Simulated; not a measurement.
All-electron atom: Fr in [Rn] 7s1.

Method: non-relativistic Kohn-Sham, exchange-only PBE, spin-polarised, spherical densities, point nucleus; open shells are filled with parallel spins first (spin-orbit coupling, left out, can overturn this in heavy ions); relativity is left out, which matters for an element this heavy; computed with a radial shooting solver on a logarithmic mesh with Libxc functionals.

Energy parts (eV):
part                   energy
total              -611557.29
kinetic             611557.29
electron-nucleus  -1452831.90
Hartree             240405.45
exchange            -10688.13

Orbitals (lengths in bohr, moments of r in powers of bohr; r(90%) holds 90 % of the orbital's charge):
orbital  occ.  eigenvalue (eV)      <r>  r(90%)
1s up       1        -89399.24  0.01739  0.0309
1s down     1        -89399.24  0.01739  0.0309
2s up       1        -15292.07  0.07294   0.112
2s down     1        -15292.06  0.07294   0.112
2p up       3        -14762.44  0.06155  0.0992
2p down     3        -14762.44  0.06155  0.0992
3s up       1        -3754.398   0.1825   0.266
3s down     1        -3754.397   0.1825   0.266
3p up       3        -3498.816   0.1733   0.258
3p down     3        -3498.815   0.1733   0.258
3d up       5        -3021.551   0.1506   0.232
3d down     5        -3021.550   0.1506   0.232
4s up       1        -893.9573   0.3941   0.562
4s down     1        -893.9555   0.3941   0.562
4p up       3        -778.8123   0.3949   0.569
4p down     3        -778.8105   0.3949   0.569
4d up       5        -565.0846   0.3945   0.583
4d down     5        -565.0828   0.3945   0.583
4f up       7        -271.7817   0.3897   0.607
4f down     7        -271.7798   0.3897   0.607
5s up       1        -175.9917   0.8398    1.19
5s down     1        -175.9871   0.8398    1.19
5p up       3        -134.1080   0.8854    1.26
5p down     3        -134.1025   0.8854    1.26
5d up       5         -62.9570    1.022    1.50
5d down     5         -62.9480    1.022    1.50
6s up       1         -21.7154    1.990    2.86
6s down     1         -21.6767    1.986    2.85
6p up       3         -11.6210    2.336    3.43
6p down     3         -11.5360    2.319    3.39
7s up       1          -1.8712    6.313    9.37

The highest occupied level is 7s up at -1.871 eV. Spin moment in Bohr magnetons: 1. The density falls to 0.001 e/bohr^3 at r = 4.86 bohr. Virial ratio -V/T = 2.00000. Summed over all electrons, <r^2> = 116.1 bohr^2, which gives a Langevin (diamagnetic) susceptibility term of -92 x 10^-6 cm^3/mol.

Timing: the run behind this took 0.43 s of wall time on one thread (processor not recorded).
